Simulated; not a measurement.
Species: GaF, net charge 0, singlet state. SMILES: [F][Ga]
Structure (B3LYP-D3(BJ)/def2-TZVP minimum search):
```
Ga
F 1 1.8005
```

Wanted: vertical triplet-singlet gap, E(triplet) - E(singlet), in eV. Terms: 6-31G* and kin with 6d, 5d where marked; each state is the SCF solution reached for its charge and spin; non-relativistic; LANL2DZ with its own core potentials from Na on; no spin-orbit coupling; open shells spin-unrestricted. Ab initio and DFT rows: single points at B3LYP-D3(BJ) geometries. Levels can end on unlike triplets.

```csv
level,program,"vertical triplet-singlet gap, E(triplet) - E(singlet) (eV)"
B3LYP/STO-3G,unnamed code,-0.70
B3LYP/3-21G,unnamed code,3.95
B3LYP/6-31G*,unnamed code,4.16
B3LYP/6-31G* with LANL2DZ past Ar,unnamed code,3.73
B3LYP/def2-TZVPD,unnamed code,4.13
```

No value to compare with is used here. The 4 habitual levels span -0.70 (B3LYP/STO-3G) to 4.16 eV (B3LYP/6-31G*); B3LYP/def2-TZVPD gives 4.13.

The sets are all those run for this method; runs whose electronic state is in doubt are left out.
